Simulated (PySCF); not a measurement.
Bonds: Mo1-O2 2.335 Å, Mo1-C5 1.959 Å, Mo1-C7 2.053 Å, Mo1-C9 2.039 Å, Mo1-C11 2.043 Å, Mo1-C13 2.044 Å, C5-O6 1.152 Å, C7-O8 1.143 Å, C9-O10 1.146 Å, C11-O12 1.145 Å, C13-O14 1.145 Å. O2 carries H3, H4.

Computed data (PySCF 2.14.0 with density-fitted response routines): PBE0/pcSseg-1 (def2-TZVP on Mo) with gauge-including orbitals, structure optimised with PBE0-D3(BJ)/def2-SVP. Single conformer, equivalent nuclei averaged, scalar relativity only through the core potential, no solvent model.

References, each an isolated molecule treated in the same way: TMS for 13C (σ = 184.41 ppm) and 1H (σ = 31.27 ppm); H2O for 17O (σ = 334.56 ppm).

| atoms | nucleus | count | δ (ppm) |
| --- | --- | --- | --- |
| C5 | 13C | 1 | 228.0 |
| O6 | 17O | 1 | 433.6 |
| H3/H4 | 1H | 2 | 0.63 |
| O2 | 17O | 1 | ? |
| O8/O10/O12/O14 | 17O | 4 | ? |
| C7/C9/C11/C13 | 13C | 4 | 214.2 |

Question: Fill in the missing shifts.

Answer: 
- O8/O10/O12/O14: 418.3 ppm, oxygen bonded to C
- O2: -52.9 ppm, oxygen bonded to Mo, 2 H

Mo is described by an effective core potential, so it has no shielding of its own here; spin–orbit effects on the atoms bonded to it, which can be large, are absent, and the values of these neighbours are rough. OH and NH positions are those of a molecule without intermolecular hydrogen bonds; in solution they move with solvent, concentration and temperature, and exchange usually removes their couplings. Shifts are as computed, not scaled to solution data. Of 1211 compounds with measured shifts, 218 miss one by over three times the rms of a fit or turn the order of signals round; such compounds aren't used in these exercises. Unscaled 17O shifts of doubly bonded oxygen tend to come out too high, by tens of ppm or more. Experimental scales use liquid or dissolved standards, which lie at an offset from isolated H2O (liquid H2O: subtract about 36 ppm).

Timing: the PBE0/pcSseg-1 Mo:def2-TZVP NMR shielding run behind this (14 atoms in its input) took 2.7 min (wall time) on one thread of AMD EPYC, with a peak memory of 1.3 GiB. The host was shared, so the time is rough.
